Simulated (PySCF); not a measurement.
**NMR parameters of Cu(THT)I**

Cu(THT)I, C4H8CuIS, point group C1.

Bonds: Cu1-S2 2.221 Å, Cu1-I15 2.397 Å, S2-C3 1.853 Å, S2-C6 1.841 Å, C3-C4 1.526 Å, C4-C5 1.523 Å, C5-C6 1.518 Å. C3 carries H7, H8; C4 carries H9, H10; C5 carries H11, H12; C6 carries H13, H14.

GIAO calculations in PySCF 2.14 on the PBE0-D3(BJ)/def2-SVP structure: isolated species, scalar relativity only through the core potential, equivalent atoms averaged; basis pcSseg-1 (pcSseg-2 on Cu, def2-TZVP on I).

Problem. Give the isotropic shieldings (ppm) with B3LYP, PBE, PBE0.

Solution. 
```tsv
atoms	environment	B3LYP	PBE	PBE0
Cu1	Cu bonded to I, S	1225	1059	1254
S2	sulfur bonded to 2 C, Cu	500	486	532
C3/C6	carbon bonded to C, S, 2 H	136.2	135.0	142.9
C4/C5	carbon bonded to 2 C, 2 H	144.5	144.2	150.8
H7/H8/H13/H14	hydrogen on a carbon bonded to C, S	28.31	28.02	28.18
H9/H10/H11/H12	hydrogen on a carbon bonded to 2 C	29.29	29.00	29.18
HOMO–LUMO gap (eV)	–	5.18	3.55	5.61
```

Problem. And the chemical shifts, against references computed in the same way?

Solution. 
```json
{"atoms": "S2", "nucleus, reference": "³³S, CS2", "B3LYP": "-14", "PBE": "5", "PBE0": "-36"}
{"atoms": "C3/C6", "nucleus, reference": "¹³C, TMS", "B3LYP": "43.0", "PBE": "45.0", "PBE0": "41.5"}
{"atoms": "C4/C5", "nucleus, reference": "¹³C, TMS", "B3LYP": "34.7", "PBE": "35.8", "PBE0": "33.6"}
{"atoms": "H7/H8/H13/H14", "nucleus, reference": "¹H, TMS", "B3LYP": "3.08", "PBE": "3.18", "PBE0": "3.08"}
{"atoms": "H9/H10/H11/H12", "nucleus, reference": "¹H, TMS", "B3LYP": "2.09", "PBE": "2.20", "PBE0": "2.09"}
```

Problem. Which part of the shielding of Cu1 depends on the functional?

Solution. Diamagnetic: B3LYP 2409, PBE 2409, PBE0 2409 ppm; paramagnetic: B3LYP -1184, PBE -1350, PBE0 -1156 ppm. The diamagnetic part, set mainly by inner electrons, hardly moves; the paramagnetic part goes with low-lying magnetically allowed excitations and carries the spread.

I is described by an effective core potential, so it has no shielding of its own here; spin–orbit effects on the atoms bonded to it, which can be large, are absent, and the values of these neighbours are rough.

Time and hardware: 3 timed runs behind this (inputs of 15 atoms) needed 61 to 94 s of wall time each, on one thread of Intel Xeon Platinum 8488C. The hosts were shared with other jobs, which can slow a run.
